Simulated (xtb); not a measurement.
xtb input (GFN1-xTB):

```bash
xtb mol.xyz --gfn 1 --opt tight --chrg -1 --uhf 0
```
mol.xyz:
```
9

F     -0.00000000     0.00000000    -0.00000000
F      1.21776579     1.56516803     1.50830038
H      0.74820424     0.96165073     0.92671083
F     -2.45524065     0.31031914     0.28839191
H     -1.50851788     0.19066236     0.17719011
F      0.62453268     0.47153360    -2.36543644
H      0.38371746     0.28971370    -1.45334151
F      0.61294219    -2.34702077     0.56874415
H      0.37659618    -1.44202679     0.34944058
```

End of the output:

```
      molecular mass/u    :       99.0237788
   center of mass at/Å    :        0.0000000      -0.0000000       0.0000000
  moments of inertia/u·Å² :        0.2969556E+03   0.2969556E+03   0.2969556E+03
rotational constants/cm⁻¹ :        0.5676820E-01   0.5676820E-01   0.5676820E-01

 * 4 selected distances

     #   Z          #   Z                                           value/Å
     2   9 F        3   1 H                                       0.9682186 (max)
     4   9 F        5   1 H                                       0.9682186
     6   9 F        7   1 H                                       0.9682186 (min)
     8   9 F        9   1 H                                       0.9682186

 * 1 distinct bonds (by element types)

   Z      Z             #   av. dist./Å        max./Å        min./Å
   1 H    9 F           4     0.9682186     0.9682186     0.9682186

optimized geometry written to: xtbopt.xyz

           -------------------------------------------------
          | TOTAL ENERGY              -28.149704592933 Eh   |
          | GRADIENT NORM               0.000047835530 Eh/α |
          | HOMO-LUMO GAP               9.244067581571 eV   |
           -------------------------------------------------

------------------------------------------------------------------------
------------------------------------------------------------------------
 total:
 SCF:
 ANC optimizer:
```

It need not be the lowest isomer of its formula.
